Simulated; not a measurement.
Gas-phase electronic energies from the program, PBE0-D4/def2-TZVP geometries. CCSD(T)/CBS adds triple-zeta CCSD(T) − MP2 to the extrapolated MP2 energy (def2 sets, frozen cores). This one scheme is used for every species. DFT in def2-TZVPP. One conformer a species, not always the lowest.

Consider the substitution at a C–C bond: `OCC1OCCCO1` + `BN` → `BNCO` + `C1COCOC1`.

(1) Is it downhill or uphill in electronic energy at CCSD(T)/CBS, and by how much? (Best estimate.)

(2) What do these levels give: ωB97X-V, PBE, CCSD/def2-TZVPP, CCSD(T)/def2-TZVPP, HF/def2-QZVPP, HF/CBS(def2)? (Best estimate.)

Largest T1 diagnostic among the species: 0.012.

## Answers

(1) The program gave: Uphill: ΔE = +0.22 eV.

(2) The calculation gave: ωB97X-V 0.20, PBE 0.12, CCSD/def2-TZVPP 0.20, CCSD(T)/def2-TZVPP 0.20, HF/def2-QZVPP 0.18, HF/CBS(def2) 0.18 eV.

From PBE to PBE0 (25 % exact exchange), in def2-TZVPP and without D4, ΔE moves by +0.03 eV.

Wall-clock times of runs on species here: PBE0-D4/def2-TZVP vibrational analysis (2 runs), 9 s to 1.9 min each. They ran on 2 threads of Arm Neoverse V1 (where recorded). Some shared hosts; development build.
